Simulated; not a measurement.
Program: an electronic-structure code.

input.yaml

```yaml
crystal:
  periodic: [false, false, false]
  atoms:
    - { symbol: Al, position_ang: [0.000121, 0.076314, 0.141148] }
    - { symbol: "N", position_ang: [0.02868, 0.138566, 1.857406] }
    - { symbol: H, position_ang: [-0.799931, 0.039222, 2.449555] }
    - { symbol: H, position_ang: [0.83578, 0.338221, 2.423839] }
    - { symbol: F, position_ang: [1.324692, 0.148997, -0.905516] }
    - { symbol: F, position_ang: [-1.454444, 0.097812, -0.497679] }
basis:
  gaussian: { orbitals: def2-SVP }
hamiltonian:
  xc: pbe
  dispersion: d4
md:
  timestep: 0.5
  n_steps: 25
  ensemble: berendsen
  temperature: 1000.0
  initial_velocities: maxwell_boltzmann
  seed: 261928
```

Launched with:

```bash
$ dft run input.yaml --threads 1 --pin off --max-ram 2048MiB --backend cpu --events-out ev --progress --plain --runs-dir out
```

Q: What does the program answer?

A: The input was rejected before any iteration.

```
Error: YAML parse error: error: line 18 column 13: unknown variant `berendsen`, expected one of nve, nve_milne, nvt_langevin, nvt_nose_hoover, npt_langevin
  --> <input>:18:13
   |
16 |   timestep: 0.5
17 |   n_steps: 25
18 |   ensemble: berendsen
   |             ^ unknown variant `berendsen`, expected one of nve, nve_milne, nvt_langevin, nvt_nose_hoover, npt_langevin
19 |   temperature: 1000.0
20 |   initial_velocities: maxwell_boltzmann
```

The PBE-D4/def2-SVP dynamics run behind this (6 atoms in its input) lasted 0.02 s of wall time on one thread of Intel Xeon 6975P-C (Granite Rapids). The host was shared, and the program was a development build.
